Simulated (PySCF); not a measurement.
Intended: CH, charge +1, singlet, at a GFN2-xTB geometry (a state made from the parent by changing its charge), CAMB3LYP/def2-SVP (PySCF).

Here is a job for PySCF.
```python
from pyscf import gto, scf, dft

mol = gto.M(
    atom='''
C    -0.00000000   -0.00000000   -0.17147693
H     0.00000000    0.00000000    1.02886157
''',
    basis='def2-svp',
    charge=1,
    verbose=3,
)

mf = dft.RKS(mol)
mf.xc = 'camb3lyp'
mf.omega = 0
mf.kernel()
```

It wrote (shortened):

```
converged SCF energy = -39.9011376420472
```

Problem. Why isn't this the intended calculation, and what should change?

Solution. mf.omega = 0 was set on a range-separated functional. The run ends without an error, but with the wrong result: -39.90114 Eh against -38.01555 Eh for the correct input (-1183.2 kcal/mol). Mend: drop the line.
```diff
 mf.xc = 'camb3lyp'
-mf.omega = 0
 mf.kernel()
```
